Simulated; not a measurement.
# Molecular dynamics of CH7BFNOSi

Input file:

```yaml
crystal:
  periodic: [false, false, false]
  atoms:
    - { symbol: C, position_ang: [-0.637142, -2.48954, -0.167979] }
    - { symbol: B, position_ang: [-0.29093, -1.063037, 0.439553] }
    - { symbol: O, position_ang: [-0.413912, 0.030188, -0.348605] }
    - { symbol: Si, position_ang: [-0.027832, 1.616312, 0.257252] }
    - { symbol: "N", position_ang: [1.441694, 2.077432, -0.589343] }
    - { symbol: F, position_ang: [-1.369681, 2.478164, -0.144085] }
    - { symbol: H, position_ang: [-1.43049, -2.985577, 0.425015] }
    - { symbol: H, position_ang: [-0.971165, -2.451995, -1.220295] }
    - { symbol: H, position_ang: [0.245579, -3.156891, -0.115061] }
    - { symbol: H, position_ang: [0.061753, -0.9813, 1.573262] }
    - { symbol: H, position_ang: [0.239409, 1.654214, 1.696984] }
    - { symbol: H, position_ang: [1.885748, 2.942306, -0.182883] }
    - { symbol: H, position_ang: [1.287369, 2.295023, -1.609015] }
basis:
  gaussian: { orbitals: STO-3G }
hamiltonian:
  xc: pbe
  dispersion: d4
md:
  timestep: 1.0
  n_steps: 266
  ensemble: nvt_langevin
  temperature: 300.0
  initial_velocities: maxwell_boltzmann
  seed: 126812
  friction: 0.005
  masses: [{ species: H, mass: 2.014 }]
scf:
  lower_state_search: "off"
```

Command:

```bash
$ dft run input.yaml --threads 1 --pin off --max-ram 2048MiB --backend cpu --events-out ev --progress --plain --runs-dir out
```

It starts from a relaxed structure.

Output, in part (step lines, the closing report, with atoms numbered from 0):

```
md step     0: t =     0.00 fs  T =   276.9 K  F+E_penalty+E_count = -15748.30039924 eV  E_kin = 0.465336 eV  (14 SCF iters)
[... lines left out ...]
Total energy: -15747.99678588 eV, -578.7282075055 hartree
Atom 0 at     0.475084    -2.821040     0.455789 Å, force     1.023568    -0.113135     1.166187 eV/Å
Atom 1 at     0.531525    -1.262737     0.808244 Å, force    -1.020845     0.773232    -0.227377 eV/Å
Atom 2 at    -0.391997    -0.470396     0.210917 Å, force    -0.168846    -0.790047    -0.348314 eV/Å
Atom 3 at    -0.510076     1.231137     0.465417 Å, force     1.829470     0.441865    -0.110393 eV/Å
Atom 4 at     1.064787     1.956680     0.193721 Å, force    -1.873855    -0.771759     0.415860 eV/Å
Atom 5 at    -1.453389     1.693094    -0.789863 Å, force    -0.264032     0.118506     0.130249 eV/Å
Atom 6 at     1.334928    -3.341426     0.954503 Å, force    -0.419991     0.140255    -0.442082 eV/Å
Atom 7 at    -0.443068    -3.287871     0.890718 Å, force     0.183197     0.153127    -0.564546 eV/Å
Atom 8 at     0.552757    -2.997224    -0.633946 Å, force    -0.325955    -0.179804     0.097304 eV/Å
Atom 9 at     1.235551    -0.730266     1.598333 Å, force     0.504899    -0.510829     0.183644 eV/Å
Atom 10 at    -0.972300     1.398591     1.845355 Å, force    -0.188133     0.197617    -0.039714 eV/Å
Atom 11 at     1.766928     2.158449     0.910566 Å, force     0.337180     0.161676     0.472005 eV/Å
Atom 12 at     1.263484     2.388245    -0.708813 Å, force     0.383343     0.379296    -0.732823 eV/Å
Dipole moment:    -0.029316     0.558222     0.044176 e Å
```

The steps, from the saved trajectory:

| time (fs) | T (K) | potential energy less start (eV) |
| --- | --- | --- |
| 0 | 277 | 0.000 |
| 8 | 142 | 0.238 |
| 16 | 153 | 0.300 |
| 24 | 203 | 0.279 |
| 32 | 243 | 0.209 |
| 40 | 201 | 0.307 |
| 48 | 183 | 0.280 |
| 56 | 249 | 0.156 |
| 64 | 196 | 0.243 |
| 72 | 193 | 0.291 |
| 80 | 272 | 0.242 |
| 88 | 280 | 0.214 |
| 96 | 254 | 0.310 |
| 104 | 208 | 0.359 |
| 112 | 264 | 0.289 |
| 120 | 267 | 0.260 |
| 128 | 246 | 0.306 |
| 136 | 208 | 0.385 |
| 144 | 231 | 0.351 |
| 152 | 234 | 0.379 |
| 160 | 226 | 0.351 |
| 168 | 249 | 0.343 |
| 176 | 269 | 0.376 |
| 184 | 283 | 0.373 |
| 192 | 288 | 0.346 |
| 200 | 324 | 0.315 |
| 208 | 288 | 0.440 |
| 216 | 270 | 0.467 |
| 224 | 262 | 0.441 |
| 232 | 340 | 0.402 |
| 240 | 381 | 0.348 |
| 248 | 299 | 0.471 |
| 256 | 309 | 0.413 |
| 264 | 306 | 0.423 |

The run went to its last step. A run of 0.27 ps of so small a system gives no equilibrium averages. Limits of this set-up: minimal basis.

The same pairs are bonded in the first frame and the last. Pairs count as bonded within 1.25 times the sum of covalent radii (0.12 Å more for H–H).

Last frame:

```xyz
13
Properties=species:S:1:pos:R:3
C 0.475 -2.821 0.456
B 0.531 -1.263 0.808
O -0.392 -0.470 0.211
Si -0.510 1.231 0.465
N 1.065 1.957 0.194
F -1.453 1.693 -0.790
H 1.335 -3.341 0.955
H -0.443 -3.288 0.891
H 0.553 -2.997 -0.634
H 1.236 -0.730 1.598
H -0.972 1.399 1.845
H 1.767 2.158 0.911
H 1.264 2.388 -0.709
```

Run time: 7.4 min on 1 thread of Intel(R) Xeon(R) 6975P-C (Granite Rapids), on a shared host, peak memory 0.11 GiB.
